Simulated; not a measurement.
`CC(=O)C(C)C(C)=O` + `[OH][Ge]([F])([F])[F]` → `CC(=O)[O][Ge]([F])([F])[F]` + `CCC(C)=O`  (substitution at a C–C bond)

Program: an electronic-structure code. Geometries: PBE0-D4/def2-TZVP. ΔE: electronic, gas phase. CCSD(T)/CBS is the MP2 limit (def2-TZVPP, def2-QZVPP) plus CCSD(T) − MP2 in def2-TZVPP, frozen cores. Functionals use def2-TZVPP. For Ge outer-core shells are correlated without core-valence functions, which leaves a few kJ/mol of doubt a bond. Scalar relativity is left out up to krypton. Each species was taken in one conformer, which may not be the lowest. Close contacts that the SMILES don't draw, and that count in the energies: Ge···O 2.15 Å in `CC(=O)[O][Ge]([F])([F])[F]`.

CCSD(T)/CBS gives -0.35 eV.

(1) Another level gave -0.52 eV. Which?
A. ωB97X-V/def2-TZVPP
B. SCS-MP2/def2-TZVPP
C. CCSD(T)/def2-TZVPP
D. r2SCAN-D4/def2-TZVPP

Largest T1 diagnostic among the species: 0.014.

Answers

(1) D. r2SCAN-D4 -0.52, ωB97X-V -0.46, SCS-MP2/def2-TZVPP -0.35, CCSD(T)/def2-TZVPP -0.39 eV.

The D4 term adds +0.08 eV with B3LYP and +0.05 eV with PBE0; it sums over pairs of atoms, weighted by their polarisabilities, and B3LYP, whose exchange is more repulsive, gets the larger term. In def2-TZVPP, CCSD(T) changes the Hartree–Fock value by +0.06 eV (the triples alone add −0.01 eV) and MP2 changes it by +0.11 eV.

B3LYP here is the variant with VWN-RPA as its local correlation; programs differ in this.

CCSD(T)/CBS has its own doubt, a few kJ/mol and more with outer-core shells, so smaller differences from it don't rank the levels.

Wall times of runs on species here (6 to 18 atoms): PBE0-D4/def2-TZVPP single point (4 runs), 1.8 to 14 s each on 2 to 4 threads, plus one NVIDIA H100 GPU for 2 of the runs; PBE0-D4/def2-TZVP vibrational analysis (3 runs), 59 s to 2.9 min each on 2 to 4 threads, plus one NVIDIA H100 GPU for one of the runs. They ran on various AMD EPYC, Arm Neoverse and Intel Xeon processors. The hosts and some GPUs were shared, so the times are rough. The program was a development build.
